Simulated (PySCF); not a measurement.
Isomers of C5H12O3Si.

All values: PBE0/pcSseg-1 (PySCF) at GFN2-xTB geometries, gas phase, one conformer each.

(1) Rank by the highest IAO charge on any atom, highest value first.
A. `[CH3:1][O:2][Si@@H:3]1[O:4][C@@H:5]([CH3:6])[C@@H:7]([CH3:8])[O:9]1` with C1–O2–Si3–O4 -98°, O2–Si3–O4–C5 -134°, Si3–O4–C5–C6 -94°, O4–C5–C7–C8 -151°, C5–C7–O9–Si3 15°
B. `[CH3:1][CH2:2][C@H:3]([SiH3:4])[O:5][C:6](=[O:7])[O:8][CH3:9]` with C1–C2–C3–Si4 -176°, C2–C3–O5–C6 -149°, C3–O5–C6–O7 -1°, O5–C6–O8–C9 180°
C. `[CH3:1][O:2][CH2:3][SiH2:4][CH2:5][C:6](=[O:7])[O:8][CH3:9]` with C1–O2–C3–Si4 -68°, O2–C3–Si4–C5 -159°, C3–Si4–C5–C6 -59°, Si4–C5–C6–O7 -90°, C5–C6–O8–C9 -177°
D. `[CH3:1][CH2:2][O:3][C:4](=[O:5])[C@H:6]([CH3:7])[O:8][SiH3:9]` with C1–C2–O3–C4 163°, C2–O3–C4–O5 0°, O3–C4–C6–C7 -75°, C4–C6–O8–Si9 24°
E. `[CH2:1]=[CH:2][CH2:3][Si:4]([OH:5])([OH:6])[CH2:7][CH2:8][OH:9]` with C1–C2–C3–Si4 -102°, C2–C3–Si4–O5 -18°, C3–Si4–O5–H 59°, C3–Si4–O6–H 150°, C3–Si4–C7–C8 -159°
F. `[CH3:1][C:2](=[O:3])[O:4][C:5]([CH3:6])([CH3:7])[SiH2:8][OH:9]` with C1–C2–O4–C5 -175°, C2–O4–C5–C6 84°, O4–C5–Si8–O9 99°, C5–Si8–O9–H -68°

(2) Rank by HOMO–LUMO gap, lowest first.
A. `[CH3:1][C:2](=[O:3])[O:4][C:5]([CH3:6])([CH3:7])[SiH2:8][OH:9]` with C1–C2–O4–C5 -175°, C2–O4–C5–C6 84°, O4–C5–Si8–O9 99°, C5–Si8–O9–H -68°
B. `[CH3:1][O:2][C:3](=[O:4])[CH2:5][SiH2:6][CH2:7][CH2:8][OH:9]` with C1–O2–C3–O4 1°, O2–C3–C5–Si6 84°, C3–C5–Si6–C7 174°, C5–Si6–C7–C8 173°, Si6–C7–C8–O9 63°
C. `[CH3:1][O:2][CH2:3][SiH2:4][CH2:5][C:6](=[O:7])[O:8][CH3:9]` with C1–O2–C3–Si4 -68°, O2–C3–Si4–C5 -159°, C3–Si4–C5–C6 -59°, Si4–C5–C6–O7 -90°, C5–C6–O8–C9 -177°
D. `[CH3:1][CH:2]([CH3:3])[O:4][C:5](=[O:6])[O:7][CH2:8][SiH3:9]` with C1–C2–O4–C5 151°, C2–O4–C5–O6 -1°, O4–C5–O7–C8 179°, C5–O7–C8–Si9 -74°
E. `[CH3:1][O:2][SiH2:3][C:4](=[O:5])[O:6][CH:7]([CH3:8])[CH3:9]` with C1–O2–Si3–C4 -49°, O2–Si3–C4–O5 28°, Si3–C4–O6–C7 178°, C4–O6–C7–C8 89°
F. `[CH3:1][CH2:2][C@H:3]([SiH3:4])[O:5][C:6](=[O:7])[O:8][CH3:9]` with C1–C2–C3–Si4 -176°, C2–C3–O5–C6 -149°, C3–O5–C6–O7 -1°, O5–C6–O8–C9 180°

(3) Rank by the highest Hirshfeld charge on any atom, lowest value first.
A. `[CH3:1][C@@H:2]1[O:3][CH2:4][O:5][SiH2:6][C@H:7]([CH3:8])[O:9]1` with C1–C2–O3–C4 137°, C2–O3–C4–O5 72°, O3–C4–O5–Si6 8°, C4–O5–Si6–C7 -60°
B. `[CH3:1][CH2:2][C@H:3]([SiH3:4])[O:5][C:6](=[O:7])[O:8][CH3:9]` with C1–C2–C3–Si4 -176°, C2–C3–O5–C6 -149°, C3–O5–C6–O7 -1°, O5–C6–O8–C9 180°
C. `[CH3:1][CH2:2][O:3][SiH:4]1[O:5][CH2:6][CH2:7][CH2:8][O:9]1` with C1–C2–O3–Si4 176°, C2–O3–Si4–O5 -78°, O3–Si4–O5–C6 -143°, Si4–O5–C6–C7 45°, O5–C6–C7–C8 -60°, C6–C7–C8–O9 62°
D. `[CH3:1][O:2][SiH2:3][C:4](=[O:5])[O:6][CH:7]([CH3:8])[CH3:9]` with C1–O2–Si3–C4 -49°, O2–Si3–C4–O5 28°, Si3–C4–O6–C7 178°, C4–O6–C7–C8 89°
E. `[CH2:1]=[C:2]([O:3][SiH2:4][OH:5])[O:6][CH:7]([CH3:8])[CH3:9]` with C1–C2–O3–Si4 -179°, C2–O3–Si4–O5 -179°, O3–Si4–O5–H -179°, C1–C2–O6–C7 3°, C2–O6–C7–C8 -160°
F. `[CH3:1][C:2](=[O:3])[O:4][C:5]([CH3:6])([CH3:7])[SiH2:8][OH:9]` with C1–C2–O4–C5 -175°, C2–O4–C5–C6 84°, O4–C5–Si8–O9 99°, C5–Si8–O9–H -68°

Results:

(1) A (+1.478 e), E (+1.435 e), F (+0.989 e), D (+0.859 e), C (+0.744 e), B (+0.659 e).

(2) E (7.05 eV), C (7.22 eV), A (7.82 eV), B (8.01 eV), F (8.69 eV), D (8.97 eV).

(3) B (+0.306 e), F (+0.352 e), A (+0.374 e), D (+0.399 e), E (+0.434 e), C (+0.485 e).

All values together:

```json
{"SMILES": "COC(=O)C[SiH2]CCO", "μ (D)": "2.82", "HOMO (eV)": "-7.86", "LUMO (eV)": "0.15", "lowest IAO charge (e)": "-0.581 (C)", "highest IAO charge (e)": "+0.758 (Si)", "lowest Hirshfeld charge (e)": "-0.267 (O)", "highest Hirshfeld charge (e)": "+0.345 (Si)"}
{"SMILES": "CCOC(=O)[C@H](C)O[SiH3]", "μ (D)": "3.79", "HOMO (eV)": "-7.86", "LUMO (eV)": "-0.04", "lowest IAO charge (e)": "-0.632 (O)", "highest IAO charge (e)": "+0.859 (Si)", "lowest Hirshfeld charge (e)": "-0.218 (O)", "highest Hirshfeld charge (e)": "+0.336 (Si)"}
{"SMILES": "CO[Si@@H]1O[C@@H](C)[C@@H](C)O1", "μ (D)": "0.92", "HOMO (eV)": "-7.73", "LUMO (eV)": "1.24", "lowest IAO charge (e)": "-0.661 (O)", "highest IAO charge (e)": "+1.478 (Si)", "lowest Hirshfeld charge (e)": "-0.243 (O)", "highest Hirshfeld charge (e)": "+0.494 (Si)"}
{"SMILES": "CC(C)OC(=O)OC[SiH3]", "μ (D)": "0.55", "HOMO (eV)": "-8.18", "LUMO (eV)": "0.79", "lowest IAO charge (e)": "-0.521 (O)", "highest IAO charge (e)": "+0.657 (C)", "lowest Hirshfeld charge (e)": "-0.265 (O)", "highest Hirshfeld charge (e)": "+0.310 (Si)"}
{"SMILES": "CO[SiH2]C(=O)OC(C)C", "μ (D)": "1.42", "HOMO (eV)": "-7.38", "LUMO (eV)": "-0.33", "lowest IAO charge (e)": "-0.640 (O)", "highest IAO charge (e)": "+0.981 (Si)", "lowest Hirshfeld charge (e)": "-0.246 (O)", "highest Hirshfeld charge (e)": "+0.399 (Si)"}
{"SMILES": "C=C(O[SiH2]O)OC(C)C", "μ (D)": "2.86", "HOMO (eV)": "-6.25", "LUMO (eV)": "0.89", "lowest IAO charge (e)": "-0.789 (O)", "highest IAO charge (e)": "+1.228 (Si)", "lowest Hirshfeld charge (e)": "-0.309 (O)", "highest Hirshfeld charge (e)": "+0.434 (Si)"}
{"SMILES": "C=CC[Si](O)(O)CCO", "μ (D)": "1.79", "HOMO (eV)": "-6.98", "LUMO (eV)": "0.51", "lowest IAO charge (e)": "-0.805 (O)", "highest IAO charge (e)": "+1.435 (Si)", "lowest Hirshfeld charge (e)": "-0.325 (O)", "highest Hirshfeld charge (e)": "+0.482 (Si)"}
{"SMILES": "CCO[SiH]1OCCCO1", "μ (D)": "1.51", "HOMO (eV)": "-8.01", "LUMO (eV)": "1.29", "lowest IAO charge (e)": "-0.662 (O)", "highest IAO charge (e)": "+1.492 (Si)", "lowest Hirshfeld charge (e)": "-0.241 (O)", "highest Hirshfeld charge (e)": "+0.485 (Si)"}
{"SMILES": "CC[C@H]([SiH3])OC(=O)OC", "μ (D)": "0.58", "HOMO (eV)": "-7.97", "LUMO (eV)": "0.73", "lowest IAO charge (e)": "-0.516 (O)", "highest IAO charge (e)": "+0.659 (C)", "lowest Hirshfeld charge (e)": "-0.272 (O)", "highest Hirshfeld charge (e)": "+0.306 (Si)"}
{"SMILES": "C[C@@H]1OCO[SiH2][C@H](C)O1", "μ (D)": "1.30", "HOMO (eV)": "-7.29", "LUMO (eV)": "0.80", "lowest IAO charge (e)": "-0.648 (O)", "highest IAO charge (e)": "+0.965 (Si)", "lowest Hirshfeld charge (e)": "-0.237 (O)", "highest Hirshfeld charge (e)": "+0.374 (Si)"}
{"SMILES": "CC(=O)OC(C)(C)[SiH2]O", "μ (D)": "3.15", "HOMO (eV)": "-7.82", "LUMO (eV)": "0.00", "lowest IAO charge (e)": "-0.787 (O)", "highest IAO charge (e)": "+0.989 (Si)", "lowest Hirshfeld charge (e)": "-0.308 (O)", "highest Hirshfeld charge (e)": "+0.352 (Si)"}
{"SMILES": "COC[SiH2]CC(=O)OC", "μ (D)": "1.04", "HOMO (eV)": "-7.08", "LUMO (eV)": "0.14", "lowest IAO charge (e)": "-0.584 (C)", "highest IAO charge (e)": "+0.744 (Si)", "lowest Hirshfeld charge (e)": "-0.266 (O)", "highest Hirshfeld charge (e)": "+0.342 (Si)"}
```

Conformers: `[CH3:1][O:2][C:3](=[O:4])[CH2:5][SiH2:6][CH2:7][CH2:8][OH:9]` with C1–O2–C3–O4 1°, O2–C3–C5–Si6 84°, C3–C5–Si6–C7 174°, C5–Si6–C7–C8 173°, Si6–C7–C8–O9 63°; `[CH3:1][CH2:2][O:3][C:4](=[O:5])[C@H:6]([CH3:7])[O:8][SiH3:9]` with C1–C2–O3–C4 163°, C2–O3–C4–O5 0°, O3–C4–C6–C7 -75°, C4–C6–O8–Si9 24°; `[CH3:1][O:2][Si@@H:3]1[O:4][C@@H:5]([CH3:6])[C@@H:7]([CH3:8])[O:9]1` with C1–O2–Si3–O4 -98°, O2–Si3–O4–C5 -134°, Si3–O4–C5–C6 -94°, O4–C5–C7–C8 -151°, C5–C7–O9–Si3 15°; `[CH3:1][CH:2]([CH3:3])[O:4][C:5](=[O:6])[O:7][CH2:8][SiH3:9]` with C1–C2–O4–C5 151°, C2–O4–C5–O6 -1°, O4–C5–O7–C8 179°, C5–O7–C8–Si9 -74°; `[CH3:1][O:2][SiH2:3][C:4](=[O:5])[O:6][CH:7]([CH3:8])[CH3:9]` with C1–O2–Si3–C4 -49°, O2–Si3–C4–O5 28°, Si3–C4–O6–C7 178°, C4–O6–C7–C8 89°; `[CH2:1]=[C:2]([O:3][SiH2:4][OH:5])[O:6][CH:7]([CH3:8])[CH3:9]` with C1–C2–O3–Si4 -179°, C2–O3–Si4–O5 -179°, O3–Si4–O5–H -179°, C1–C2–O6–C7 3°, C2–O6–C7–C8 -160°; `[CH2:1]=[CH:2][CH2:3][Si:4]([OH:5])([OH:6])[CH2:7][CH2:8][OH:9]` with C1–C2–C3–Si4 -102°, C2–C3–Si4–O5 -18°, C3–Si4–O5–H 59°, C3–Si4–O6–H 150°, C3–Si4–C7–C8 -159°; `[CH3:1][CH2:2][O:3][SiH:4]1[O:5][CH2:6][CH2:7][CH2:8][O:9]1` with C1–C2–O3–Si4 176°, C2–O3–Si4–O5 -78°, O3–Si4–O5–C6 -143°, Si4–O5–C6–C7 45°, O5–C6–C7–C8 -60°, C6–C7–C8–O9 62°; `[CH3:1][CH2:2][C@H:3]([SiH3:4])[O:5][C:6](=[O:7])[O:8][CH3:9]` with C1–C2–C3–Si4 -176°, C2–C3–O5–C6 -149°, C3–O5–C6–O7 -1°, O5–C6–O8–C9 180°; `[CH3:1][C@@H:2]1[O:3][CH2:4][O:5][SiH2:6][C@H:7]([CH3:8])[O:9]1` with C1–C2–O3–C4 137°, C2–O3–C4–O5 72°, O3–C4–O5–Si6 8°, C4–O5–Si6–C7 -60°; `[CH3:1][C:2](=[O:3])[O:4][C:5]([CH3:6])([CH3:7])[SiH2:8][OH:9]` with C1–C2–O4–C5 -175°, C2–O4–C5–C6 84°, O4–C5–Si8–O9 99°, C5–Si8–O9–H -68°; `[CH3:1][O:2][CH2:3][SiH2:4][CH2:5][C:6](=[O:7])[O:8][CH3:9]` with C1–O2–C3–Si4 -68°, O2–C3–Si4–C5 -159°, C3–Si4–C5–C6 -59°, Si4–C5–C6–O7 -90°, C5–C6–O8–C9 -177°.

Time and hardware: 12 timed runs behind this (PBE0/pcSseg-1 NMR shielding; inputs of 21 atoms) needed 35 s to 1.8 min of wall time each (median 43 s), on one thread of various AMD EPYC, Arm Neoverse and Intel Xeon processors. The hosts were shared, so the times are rough.
